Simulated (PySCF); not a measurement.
**Computed structure and properties of [Yb2Cl3]+**

System: [Yb2Cl3]+ (singlet in the valence; each metal's 4f electrons, 14 of them, lie in its core potential, out of spins and levels); start: template (D∞h). Method: PySCF 2.14.0, RKS TPSS, Yb lcecp-0-SVP with ECP60, Cl def2-SVP; non-relativistic Hamiltonian with scalar-relativistic core potentials where named; density fitting; no spin-orbit coupling.

Input of the relaxation:

```python
mol = gto.M(atom='''
Yb     0.00000    -0.00000     2.91750
Yb     0.00000     0.00000    -2.91750
Cl     0.00000     0.00000     0.00000
Cl     0.00000    -0.00000     5.63080
Cl     0.00000     0.00000    -5.63080''',
    basis={'Yb': 'lcecp-0-SVP', 'Cl': 'def2-SVP'},
    ecp={'Yb': 'lcecp-0-SVP'},
    charge=1, spin=0)
mf = dft.RKS(mol, xc='TPSS')
mf.grids.atom_grid = (50, 194)  # f atoms: unpruned, at least (60, 302)
mf = mf.density_fit()  # fitting sets: Yb AutoAux, Cl def2-universal-JKFIT
mf.conv_tol = 1e-08; mf.max_cycle = 55
mf.kernel(dm0)  # dm0: converged density of the start geometry
# quasi-Newton relaxation in Cartesian coordinates to a largest gradient under 0.00045 Eh/bohr, steps kept in the point group
```

Run from Python with OMP_NUM_THREADS=2; the lines above give its settings. Where DIIS fails, smearing, a level shift and second-order steps follow.
It took 52 s on 2 threads of Arm Neoverse V1, with other jobs on the host, from the converged density of the start.

Course of the relaxation:

```
step  energy above end (eV)  largest force component within the symmetry (eV/Å)
   0                 0.4681                                               1.598
   1                 0.1824                                               0.998
   2                 0.0336                                               0.626
   3                 0.0144                                               0.297
   4                 0.0004                                               0.048
   5                 0.0000                                               0.012
   6                 0.0000                                               0.000
```

Relaxed geometry (D∞h):

```xyz
5

Yb    0.0000    0.0000    2.7695
Yb    0.0000    0.0000   -2.7695
Cl    0.0000    0.0000    0.0000
Cl    0.0000    0.0000    5.2794
Cl    0.0000    0.0000   -5.2794
```

```tsv
contact	Å
Yb1–Cl3 (Cl)	2.770
Yb1–Cl4 (Cl)	2.510
Yb2–Cl5 (Cl)	2.510
```

On the finer grid (75, 302):

- HOMO: not given (4f levels lie in the core)
- LUMO: not given (4f levels lie in the core)
- Dipole about the centre of mass: 0.00 D
- Set of Mulliken populations of Yb1 outside the core potential: s 2.24, p 6.19, d 0.58, f 0.01
- D3(BJ) dispersion energy (not in the energies): -0.175 eV

```csv
atom,Mulliken (e),Löwdin (e),spin (e)
Yb1,0.99,0.62,0.00
Yb2,0.99,0.62,0.00
Cl3,-0.41,-0.06,0.00
Cl4,-0.28,-0.09,0.00
Cl5,-0.28,-0.09,0.00
```

The 4f levels lie in the core potential and are missing.

No frequency check is given here. The steps kept the symmetry D∞h of the start, so a lower state may lie off it.

Taking off one Cl (charge -1, singlet; the rest: singlet) in vacuum, both parts rigid, costs 13.45 eV; the small basis without counterpoise inflates it. Most of it is the attraction of opposite charges; other ways to part are cheaper, and one spin state was tried for the rest.

Rigid scan of Cl along the line from its metal, all other atoms held (where the atom bridges, its other bond changes as well):

```tsv
distance to Cl3 (Å)	energy (eV)
2.47	0.396
2.57	0.165
2.67	0.040
2.77	0.000
2.87	0.040
2.97	0.165
3.17	0.764
3.47	3.312
```

One start shape was tried, so this needn't be the lowest isomer.

An lcecp potential fixes the number of 4f electrons, so in runs with it no electron can move into or out of that shell.
